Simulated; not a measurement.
Ce2+, configuration [Xe] 4f1 5d1 (not the ground configuration). All-electron calculation, Dirac Kohn-Sham, PBE, spin-unpolarised, spherical densities, point nucleus; open shells are shared between the two j in proportion to 2j + 1. Program: a radial shooting solver on a logarithmic mesh with Libxc functionals.

Unscreened Slater integrals over Kohn-Sham orbitals (eV). Large and small components are both included. Empty in this configuration: 6s1/2.

integral           value
F0(5d5/2,5d5/2)   9.6127
F2(5d5/2,5d5/2)   5.0263
F4(5d5/2,5d5/2)   3.3268
F0(5d5/2,5d3/2)   9.6826
F2(5d5/2,5d3/2)   5.0615
G2(5d5/2,5d3/2)   5.0599
G4(5d5/2,5d3/2)   3.3494
F0(5d5/2,4f7/2)   12.075
F2(5d5/2,4f7/2)   3.4470
F4(5d5/2,4f7/2)   1.7849
G1(5d5/2,4f7/2)   1.9749
G3(5d5/2,4f7/2)   1.5116
G5(5d5/2,4f7/2)   1.1321
F0(5d5/2,4f5/2)   12.091
F2(5d5/2,4f5/2)   3.4213
F4(5d5/2,4f5/2)   1.7649
G1(5d5/2,4f5/2)   1.9309
G3(5d5/2,4f5/2)   1.4849
G5(5d5/2,4f5/2)   1.1136
F0(5d5/2,6s1/2)   7.5323
G2(5d5/2,6s1/2)   2.2022
F0(5d3/2,5d3/2)   9.7544
F2(5d3/2,5d3/2)   5.0996
F0(5d3/2,4f7/2)   12.230
F2(5d3/2,4f7/2)   3.5391
G3(5d3/2,4f7/2)   1.5707
G5(5d3/2,4f7/2)   1.1745
F0(5d3/2,4f5/2)   12.247
F2(5d3/2,4f5/2)   3.5132
G1(5d3/2,4f5/2)   2.0195
G3(5d3/2,4f5/2)   1.5444
F0(5d3/2,6s1/2)   7.5596
G2(5d3/2,6s1/2)   2.1375
F0(4f7/2,4f7/2)   23.281
F2(4f7/2,4f7/2)   10.782
F4(4f7/2,4f7/2)   6.7083
F6(4f7/2,4f7/2)   4.8101
F0(4f7/2,4f5/2)   23.391
F2(4f7/2,4f5/2)   10.838
F4(4f7/2,4f5/2)   6.7437
G2(4f7/2,4f5/2)   10.823
G4(4f7/2,4f5/2)   6.7347
G6(4f7/2,4f5/2)   4.8294
F0(4f7/2,6s1/2)   8.5003
G3(4f7/2,6s1/2)  0.43938
F0(4f5/2,4f5/2)   23.503
F2(4f5/2,4f5/2)   10.894
F4(4f5/2,4f5/2)   6.7799
F0(4f5/2,6s1/2)   8.5071
G3(4f5/2,6s1/2)  0.43262
F0(6s1/2,6s1/2)   6.6154

Run time: the calculation behind this took 0.2 s (wall time) on one thread (processor not recorded).
